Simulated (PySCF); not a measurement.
Ga(H)(OH)2(OH2) (GaH5O3), SMILES O.[OH][GaH][OH] (of its parts, which are bonded in the computed structure), neutral, multiplicity 1.

The structure is a stationary point at ωB97X-D3(BJ)/def2-SVP. One conformer was computed; it need not be the lowest.

Two levels are set side by side: TDDFT-PBE/def2-SVPD (PySCF) and TDDFT-PBE0/def2-SVPD (PySCF). Vertical, same geometry. The lowest singlet is HOMO→LUMO 100 % with PBE and HOMO−1→LUMO 90 % with the other functional; states are paired by order. Differences are taken from unrounded values.

```tsv
quantity	TDDFT-PBE
lowest singlet excitation (eV)	5.74
lowest triplet excitation (TDA) (eV)	5.58
first bright state (f over 0.05) (eV)	6.61
its oscillator strength	0.06
```

Task: These are the TDDFT-PBE values. What does TDDFT-PBE0 give? (An estimate is asked for; the answer gives what the named calculation found.)

Result: 
```tsv
quantity	TDDFT-PBE0	TDDFT-PBE minus TDDFT-PBE0
lowest singlet excitation (eV)	6.80	-1.05
lowest triplet excitation (TDA) (eV)	6.44	-0.86
first bright state (f over 0.05) (eV)	6.93	-0.32
its oscillator strength	0.09	-0.03
```

Functionals without exact exchange tend to place singlet excitations lower, as here. Differences between two approximate levels are no errors against the true value.

Rough cost on one machine, each run with all the roots and properties that it gave: TDDFT-PBE0 against TDDFT-PBE about 3 times.
